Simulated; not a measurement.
Input:

Input:
```yaml
crystal:
  periodic: [false, false, false]
  atoms:
    - {symbol: C, position_ang: [2.82748433, -0.02553496, 0.51953316]}
    - {symbol: C, position_ang: [1.68602300, 0.58615309, -0.29430073]}
    - {symbol: C, position_ang: [0.30340711, 0.01517412, 0.03501591]}
    - {symbol: C, position_ang: [-0.82427356, 0.62394203, -0.77556287]}
    - {symbol: C, position_ang: [-2.05243051, 0.14696739, -0.50674466]}
    - {symbol: C, position_ang: [-2.42292659, -0.92795738, 0.51450513]}
    - {symbol: H, position_ang: [3.79979994, 0.40695600, 0.25834617]}
    - {symbol: H, position_ang: [2.67158017, 0.12880057, 1.59234877]}
    - {symbol: H, position_ang: [2.88961111, -1.10677759, 0.35788584]}
    - {symbol: H, position_ang: [1.65292829, 1.67029135, -0.14312899]}
    - {symbol: H, position_ang: [1.86758468, 0.44558036, -1.36506368]}
    - {symbol: H, position_ang: [0.13819983, 0.15147974, 1.12372899]}
    - {symbol: H, position_ang: [0.35490301, -1.08387481, -0.10794803]}
    - {symbol: H, position_ang: [-2.92005044, 0.53777946, -1.05178131]}
    - {symbol: H, position_ang: [-2.13808332, -0.64861316, 1.53954771]}
    - {symbol: H, position_ang: [-3.50171068, -1.12882607, 0.52406141]}
    - {symbol: H, position_ang: [-1.91846521, -1.88526150, 0.31732736]}
basis:
  gaussian:
    orbitals: def2-TZVPD
hamiltonian:
  xc: {name: B2PLYP}
total_charge: -1
magnetization: {spin_polarized: false}
correlation: {electrons: outside_noble_gas}
```

Problem. What final total energy does it print?

Solution. -235.03108 Eh (B2PLYP/def2-TZVPD). The basis has 321 functions.
